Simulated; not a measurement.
All-electron atom: Ac4+ in [Hg] 6p5.

All-electron calculation, scalar-relativistic Kohn-Sham, PBE, spin-polarised, spherical densities, point nucleus; open shells are filled with parallel spins first (spin-orbit coupling, left out, can overturn this in heavy ions). Program: a radial shooting solver on a logarithmic mesh with Libxc functionals.

Energy parts (eV):
| part | energy |
|---|---|
| total | -699356.96 |
| kinetic | 812660.07 |
| electron-nucleus | -1759089.53 |
| Hartree | 259147.24 |
| exchange-correlation | -12074.74 |

Orbitals (lengths in bohr, moments of r in powers of bohr; r(90%) holds 90 % of the orbital's charge):
| orbital | occ. | eigenvalue (eV) | <1/r> | r(90%) | <r^4> |
|---|---|---|---|---|---|
| 1s up | 1 | -107160.4 | 116.0 | 0.0264 | 2.325e-07 |
| 1s down | 1 | -107160.4 | 116.0 | 0.0264 | 2.325e-07 |
| 2s up | 1 | -19811.41 | 27.31 | 0.0938 | 0.00003237 |
| 2s down | 1 | -19811.40 | 27.31 | 0.0938 | 0.00003237 |
| 2p up | 3 | -16633.58 | 23.16 | 0.0909 | 0.00002864 |
| 2p down | 3 | -16633.55 | 23.16 | 0.0909 | 0.00002864 |
| 3s up | 1 | -4966.983 | 10.09 | 0.228 | 0.001146 |
| 3s down | 1 | -4966.960 | 10.09 | 0.228 | 0.001146 |
| 3p up | 3 | -4077.482 | 8.908 | 0.238 | 0.001339 |
| 3p down | 3 | -4077.455 | 8.908 | 0.238 | 0.001339 |
| 3d up | 5 | -3268.563 | 8.297 | 0.223 | 0.001031 |
| 3d down | 5 | -3268.538 | 8.297 | 0.223 | 0.001031 |
| 4s up | 1 | -1260.828 | 4.385 | 0.483 | 0.02367 |
| 4s down | 1 | -1260.789 | 4.385 | 0.483 | 0.02367 |
| 4p up | 3 | -970.0332 | 3.884 | 0.524 | 0.03252 |
| 4p down | 3 | -969.9920 | 3.884 | 0.524 | 0.03251 |
| 4d up | 5 | -664.6909 | 3.507 | 0.559 | 0.04155 |
| 4d down | 5 | -664.6453 | 3.507 | 0.559 | 0.04154 |
| 4f up | 7 | -336.2009 | 3.154 | 0.590 | 0.05179 |
| 4f down | 7 | -336.1521 | 3.154 | 0.590 | 0.05178 |
| 5s up | 1 | -298.0213 | 1.945 | 1.01 | 0.4556 |
| 5s down | 1 | -297.9172 | 1.944 | 1.01 | 0.4554 |
| 5p up | 3 | -210.2889 | 1.680 | 1.15 | 0.7555 |
| 5p down | 3 | -210.1889 | 1.680 | 1.15 | 0.7539 |
| 5d up | 5 | -115.1398 | 1.374 | 1.40 | 1.659 |
| 5d down | 5 | -114.9725 | 1.376 | 1.40 | 1.644 |
| 6s up | 1 | -74.5755 | 0.8348 | 2.21 | 10.53 |
| 6s down | 1 | -73.8263 | 0.8376 | 2.21 | 10.48 |
| 6p up | 3 | -52.8983 | 0.6879 | 2.65 | 21.57 |
| 6p down | 2 | -52.0552 | 0.6877 | 2.66 | 21.81 |

The highest occupied level is 6p down at -52.055 eV. Summed over all electrons, <r^2> = 46.52 bohr^2, which gives a Langevin (diamagnetic) susceptibility term of -36.8 x 10^-6 cm^3/mol. The density falls to 0.001 e/bohr^3 at r = 3.53 bohr.

Timing: the calculation behind this took 0.47 s of wall time on one thread (processor not recorded).
